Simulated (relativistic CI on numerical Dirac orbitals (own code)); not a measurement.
Electric-dipole transitions in Sg XCIX

Method of calculation: Dirac-Coulomb-Breit CI, orbitals from a KLI potential per configuration, model QED, unscaled Slater integrals (own radial code, finite nucleus).

Configurations in the expansion (outside the closed core 1s2): 2s²2p⁴, 2s2p⁵, 2p⁶, 2s²2p³3s, 2s²2p³3p, 2s²2p³3d, 2p⁵3s, 2p⁵3p, 2s2p⁴3s, 2p⁵3d, 2s2p⁴3p, 2s²2p³4s, 2s²2p³4p, 2s2p⁴3d, 2s²2p³4d, 2s²2p²3s². Levels of other configurations are missing.

```
λ vac (Å)              Lower                Upper   A (s⁻¹)  log gf  S velocity/length
   0.4402     2s²2p⁴ ³P2 [1]   2s²2p³3d ³P°1 [84]  9.03e+15   -0.10               0.99
   0.4403     2s²2p⁴ ³P2 [1]   2s²2p³3d ³D°2 [83]  8.89e+15    0.11               0.99
   0.4403     2s²2p⁴ ¹S0 [2]   2s²2p³3d ³D°1 [86]  9.31e+15   -0.09               0.99
   0.4404     2s²2p⁴ ³P2 [1]   2s²2p³3d ³F°3 [82]  8.38e+15    0.23               0.99
   0.4589     2s²2p⁴ ³P2 [1]   2s²2p³4d ³D°3 [65]  3.42e+15   -0.12               0.99
   0.6037     2s²2p⁴ ¹D2 [4]  2s²2p³3d ³F°3 [102]  4.21e+15    0.21               1.00
   0.6042     2s2p⁵ ³P°2 [5]    2s2p⁴3d ³D3 [127]  5.24e+15    0.30               0.99
   0.6054     2s²2p⁴ ³P1 [3]   2s²2p³3d ³S°1 [98]  6.71e+15    0.04               0.99
   0.6056     2s²2p⁴ ¹D2 [4]  2s²2p³3d ¹D°2 [100]  8.43e+15    0.36               0.99
   0.6057     2s²2p⁴ ³P1 [3]   2s²2p³3d ³D°2 [97]  7.89e+15    0.34               1.00
   0.6057     2s²2p⁴ ¹D2 [4]   2s²2p³3d ¹F°3 [99]  8.19e+15    0.50               1.00
   0.6063     2s²2p⁴ ³P2 [1]   2s²2p³3d ³D°3 [25]  1.04e+16    0.60               1.00
   0.6069     2s²2p⁴ ³P2 [1]   2s²2p³3d ³D°2 [24]  4.61e+15    0.10               0.99
   0.6074     2s2p⁵ ¹P°1 [6]    2s2p⁴3d ¹D2 [130]  1.01e+16    0.45               0.99
   0.6080     2s2p⁵ ¹P°1 [6]    2s2p⁴3d ¹P1 [129]  6.93e+15    0.06               0.99
   0.6082     2s2p⁵ ³P°2 [5]    2s2p⁴3d ³P2 [124]  8.43e+15    0.37               0.99
   0.6088     2s2p⁵ ³P°2 [5]    2s2p⁴3d ³D3 [122]  6.16e+15    0.38               1.00
   0.6088     2s²2p⁴ ¹S0 [2]   2s²2p³3d ¹P°1 [26]  6.47e+15    0.03               0.99
   1.7069  2s²2p³3p ³D3 [15]   2s²2p³4d ³F°4 [63]  6.59e+14    0.41               0.99
   4.7898  2s²2p³3s ³P°2 [9]    2s²2p³3p ³D3 [15]  7.46e+13    0.25               1.02
```

Terms are leading LS components. Brackets give the number of a level in order of energy, since labels repeat. The list gives strong lines, with weight on those to low levels, among the lowest 199 of 307 levels, so that lines to higher ones, which can be the strongest, are missing. Levels whose partners in the same complex of configurations lie outside the list can be far off, and so can their lines. Rates are taken at the computed energies, electric ones in the length gauge. A velocity-to-length ratio far from 1 marks an uncertain rate.

At this charge energies of transitions that change n are usually good to better than 1 %, and those within a shell (Δn = 0) to a few per cent.

LS names give the leading component of a level, which can be under half, so a name can repeat, a term be missing and a line seem to break the LS rules.

Cost: the calculation behind this took 1.4 s on one thread (processor not recorded).
